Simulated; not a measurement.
Species: Mc0.9+. Configuration: [Rn] 5f14 6d10 7s(up 1, down 0.1) 7p3 (fractional occupations, a model configuration).

Calculated with a radial shooting solver on a logarithmic mesh with Libxc functionals: scalar-relativistic Kohn-Sham, PBE, spin-polarised, spherical densities, point nucleus; open shells are filled with parallel spins first (spin-orbit coupling, left out, can overturn this in heavy ions).

Energy parts (Ry):
total: -101314.0660
kinetic: 141479.6961
electron-nucleus: -276811.6926
Hartree: 35461.6413
exchange-correlation: -1443.7108

Orbitals (lengths in bohr, moments of r in powers of bohr; r(max) is where P^2 peaks):
orbital  occ.  eigenvalue (Ry)    r(max)       <r>
1s up       1        -15376.58  0.004770  0.009176
1s down     1        -15376.58  0.004770  0.009176
2s up       1        -3177.549   0.03209   0.03870
2s down     1        -3177.547   0.03209   0.03870
2p up       3        -2308.983   0.03070   0.04013
2p down     3        -2308.981   0.03070   0.04013
3s up       1        -857.2351   0.09381    0.1017
3s down     1        -857.2329   0.09381    0.1017
3p up       3        -627.1320    0.1042    0.1132
3p down     3        -627.1298    0.1042    0.1132
3d up       5        -501.0526   0.08666    0.1048
3d down     5        -501.0506   0.08666    0.1048
4s up       1        -249.0439    0.2086    0.2171
4s down     1        -249.0410    0.2086    0.2171
4p up       3        -174.9865    0.2377    0.2479
4p down     3        -174.9833    0.2377    0.2479
4d up       5        -127.0843    0.2408    0.2563
4d down     5        -127.0809    0.2408    0.2563
4f up       7        -83.63664    0.2024    0.2425
4f down     7        -83.63342    0.2024    0.2425
5s up       1        -67.21112    0.4146    0.4267
5s down     1        -67.20602    0.4146    0.4267
5p up       3        -42.48792    0.4820    0.5006
5p down     3        -42.48281    0.4820    0.5005
5d up       5        -24.85635    0.5291    0.5624
5d down     5        -24.84961    0.5291    0.5624
5f up       7         -8.85378    0.5770    0.6560
5f down     7         -8.84497    0.5769    0.6559
6s up       1        -13.82830    0.8116    0.8557
6s down     1        -13.81565    0.8116    0.8557
6p up       3         -6.94548    0.9944     1.078
6p down     3         -6.92824    0.9944     1.075
6d up       5         -2.23642     1.253     1.466
6d down     5         -2.17472     1.247     1.443
7s up       1         -2.02475     1.788     2.005
7s down   0.1         -1.88301     1.764     1.979
7p up       3         -0.85385     2.519     2.910
7p down     0         -0.67904     2.521     2.939

The highest occupied level is 7p up at -11.617 eV. Summed over all electrons, <r^2> = 82.16 bohr^2, which gives a Langevin (diamagnetic) susceptibility term of -65.1 x 10^-6 cm^3/mol. Spin moment in Bohr magnetons: 3.9.

Run time: the run behind this took 0.42 s of wall time on one thread (processor not recorded).
